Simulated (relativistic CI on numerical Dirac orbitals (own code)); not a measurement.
No IV: computed level list

Method of calculation: Dirac-Coulomb-Breit CI, orbitals from a KLI potential per configuration, model QED (radiative potential, 1s self-energy scaled to tabulated hydrogen-like ionisation energies), valence Slater integrals scaled by 0.85, P86 correlation energy added to each configuration (own radial code, finite nucleus).

Configuration list (outside the closed core [Xe] 4f14 5d10 6s2): 5f13.6p6, 5f12.6p6.7s, 5f12.6p6.6d, 5f12.6p6.7p, 5f13.6p5.6d, 5f12.6p6.5g, 5f14.6p5, 5f12.6p6.8s, 5f12.6p6.7d, 5f12.6p6.6f, 5f11.6p6.6d.7s, 5f13.6p5.6f, 5f12.6p6.8p, 5f11.6p6.7s2, 5f13.6p5.7s, 5f12.6p6.8d. Levels of other configurations are missing.

The lowest level is 5f13.6p6 2F°_7/2, with 100 % of that term; Hund's rules for 5f13.6p6 give 2F° with J = 7/2, in agreement.

| No. | Configuration | Term | J | E (eV) | % | Next component (%) | Landé g | jj configuration (%) |
| --- | --- | --- | --- | --- | --- | --- | --- | --- |
| 1 | 5f13.6p6 | 2F° | 7/2 | 0.0000 | 100 |  | 1.142 | 5f7/2^7 (100) |
| 2 | 5f13.6p6 | 2F° | 5/2 | 2.2410 | 100 |  | 0.856 | 5f5/2^5 5f7/2^8 (100) |
| 3 | 5f12.6p6.6d | 4F | 9/2 | 9.4203 | 77 | 14 4G | 1.288 | 5f7/2^6 6d3/2 (88) |
| 4 | 5f12.6p6.6d | 2K | 15/2 | 10.0285 | 52 | 37 4K | 1.080 | 5f7/2^6 6d3/2 (95) |
| 5 | 5f12.6p6.6d | 4G | 11/2 | 10.0934 | 60 | 21 4H | 1.201 | 5f7/2^6 6d3/2 (86) |
| 6 | 5f12.6p6.6d | 4F | 7/2 | 10.1273 | 36 | 26 2F | 1.175 | 5f7/2^6 6d3/2 (77) |
| 7 | 5f12.6p6.6d | 2F | 5/2 | 10.3976 | 32 | 23 4D | 1.154 | 5f7/2^6 6d3/2 (94) |
| 8 | 5f12.6p6.6d | 4H | 13/2 | 10.4419 | 40 | 21 5f12.6p6.7s 4H | 1.171 | 5f7/2^6 6d3/2 (63) |
| 9 | 5f12.6p6.6d | 2H | 9/2 | 10.6153 | 25 | 24 4G | 1.112 | 5f7/2^6 6d3/2 (90) |
| 10 | 5f12.6p6.6d | 4G | 11/2 | 10.6401 | 27 | 24 2H | 1.102 | 5f7/2^6 6d3/2 (63) |
| 11 | 5f12.6p6.6d | 4K | 17/2 | 10.6536 | 97 | 3 2L | 1.172 | 5f7/2^6 6d5/2 (96) |
| 12 | 5f12.6p6.7s | 4H | 13/2 | 10.8264 | 57 | 19 5f12.6p6.6d 2I | 1.164 | 5f7/2^6 7s (56) |
| 13 | 5f12.6p6.7s | 2H | 11/2 | 10.9877 | 45 | 20 4H | 1.094 | 5f7/2^6 7s (64) |
| 14 | 5f12.6p6.6d | 2F | 7/2 | 11.0571 | 33 | 32 4F | 1.132 | 5f7/2^6 6d5/2 (57) |
| 15 | 5f12.6p6.7s | 4F | 9/2 | 11.2310 | 36 | 21 2G | 1.196 | 5f7/2^6 7s (59) |
| 16 | 5f12.6p6.6d | 4I | 15/2 | 11.2334 | 83 | 16 2K | 1.176 | 5f7/2^6 6d5/2 (94) |
| 17 | 5f12.6p6.6d | 2D | 3/2 | 11.2869 | 61 | 16 4D | 0.897 | 5f7/2^6 6d5/2 (50) |
| 18 | 5f12.6p6.6d | 4H | 13/2 | 11.3092 | 44 | 29 2I | 1.164 | 5f7/2^6 6d5/2 (76) |
| 19 | 5f12.6p6.6d | 4F | 9/2 | 11.3233 | 24 | 21 5f12.6p6.7s 4F | 1.195 | 5f7/2^6 6d5/2 (53) |
| 20 | 5f12.6p6.6d | 2H | 11/2 | 11.3399 | 38 | 36 4G | 1.146 | 5f7/2^6 6d5/2 (78) |
| 21 | 5f12.6p6.6d | 4P | 5/2 | 11.3745 | 28 | 28 2F | 1.181 | 5f7/2^6 6d5/2 (50) |
| 22 | 5f12.6p6.7s | 2G | 7/2 | 11.3768 | 31 | 30 2F | 1.022 | 5f7/2^6 7s (77) |
| 23 | 5f12.6p6.6d | 2H | 11/2 | 11.5408 | 40 | 21 4G | 1.086 | 5f7/2^6 6d5/2 (76) |
| 24 | 5f12.6p6.6d | 4D | 7/2 | 11.5849 | 26 | 23 4G | 1.147 | 5f7/2^6 6d5/2 (58) |
| 25 | 5f12.6p6.6d | 2G | 9/2 | 11.6252 | 37 | 24 4F | 1.135 | 5f7/2^6 6d5/2 (85) |
| 26 | 5f12.6p6.6d | 4H | 13/2 | 11.8902 | 59 | 34 2I | 1.157 | 5f7/2^6 6d5/2 (93) |
| 27 | 5f12.6p6.6d | 2D | 3/2 | 11.9418 | 38 | 24 2P | 0.923 | 5f7/2^6 6d5/2 (45) |
| 28 | 5f12.6p6.6d | 4G | 5/2 | 11.9571 | 30 | 26 4F | 0.891 | 5f7/2^6 6d3/2 (43) |
| 29 | 5f12.6p6.6d | 2F | 7/2 | 12.0515 | 27 | 23 2G | 1.026 | 5f5/2^5 5f7/2^7 6d3/2 (51) |
| 30 | 5f12.6p6.6d | 4K | 13/2 | 12.1755 | 60 | 22 2K | 0.978 | 5f5/2^5 5f7/2^7 6d3/2 (93) |
| 31 | 5f12.6p6.6d | 4F | 5/2 | 12.2785 | 39 | 23 2F | 1.001 | 5f5/2^5 5f7/2^7 6d3/2 (33) |
| 32 | 5f12.6p6.6d | 2G | 7/2 | 12.4134 | 27 | 23 2F | 1.016 | 5f7/2^6 6d3/2 (36) |
| 33 | 5f12.6p6.6d | 4D | 5/2 | 12.4528 | 33 | 20 2D | 1.156 | 5f7/2^6 6d5/2 (35) |
| 34 | 5f12.6p6.6d | 4H | 9/2 | 12.4674 | 43 | 36 2G | 1.023 | 5f5/2^5 5f7/2^7 6d3/2 (83) |
| 35 | 5f12.6p6.6d | 2P | 1/2 | 12.5847 | 40 | 26 4D | 1.048 | 5f7/2^6 6d3/2 (79) |
| 36 | 5f12.6p6.6d | 4D | 3/2 | 12.6004 | 39 | 37 4F | 0.837 | 5f5/2^5 5f7/2^7 6d3/2 (60) |
| 37 | 5f12.6p6.6d | 4I | 11/2 | 12.6096 | 32 | 29 2H | 1.019 | 5f5/2^5 5f7/2^7 6d3/2 (81) |
| 38 | 5f12.6p6.6d | 4G | 7/2 | 12.8026 | 36 | 24 2F | 1.052 | 5f5/2^5 5f7/2^7 6d3/2 (69) |
| 39 | 5f12.6p6.6d | 2F | 7/2 | 12.8212 | 36 | 17 2G | 1.063 | 5f7/2^6 6d5/2 (75) |
| 40 | 5f12.6p6.6d | 2H | 11/2 | 12.8547 | 32 | 23 4K | 0.989 | 5f5/2^5 5f7/2^7 6d3/2 (85) |
| 41 | 5f12.6p6.7s | 2D | 3/2 | 12.8560 | 33 | 27 4F | 0.834 | 5f7/2^6 7s (59) |
| 42 | 5f12.6p6.7s | 2D | 5/2 | 12.8647 | 36 | 19 4F | 1.172 | 5f7/2^6 7s (65) |
| 43 | 5f12.6p6.6d | 2G | 9/2 | 12.9143 | 34 | 26 2H | 1.026 | 5f5/2^5 5f7/2^7 6d3/2 (81) |
| 44 | 5f12.6p6.6d | 4G | 9/2 | 12.9462 | 26 | 25 5f12.6p6.7s 4H | 1.032 | 5f5/2^5 5f7/2^7 7s (38) |
| 45 | 5f12.6p6.6d | 4K | 15/2 | 12.9627 | 62 | 31 2K | 1.090 | 5f5/2^5 5f7/2^7 6d5/2 (99) |

Energies count from the lowest computed level; ° marks odd parity. Filled j subshells are mostly left out of the jj labels.

The mean weight of the leading LS term, summed over parents, in these 45 levels is 44 %, and that of the leading jj configuration (from the same eigenvectors) 71 %, so jj coupling describes them better and the LS labels are nominal.

For a near-neutral ion this model can misplace configurations by up to about 10,000 cm⁻¹ (more where the count of f electrons changes) and terms by 10 to 25 % of their spread. Rates follow the energies as ν³ (E1, M1) or ν⁵ (E2), so they and the lifetimes can be off by large factors. The fine structure of a lone outer electron comes out too small, for d and f at times inverted, and misplaced configurations move strength between like terms.

LS names give the leading component of a level, which can be under half, so a name can repeat, a term be missing and a line seem to break the LS rules.

Timing: the calculation behind this needed 4.7 s of wall time on one thread (processor not recorded).
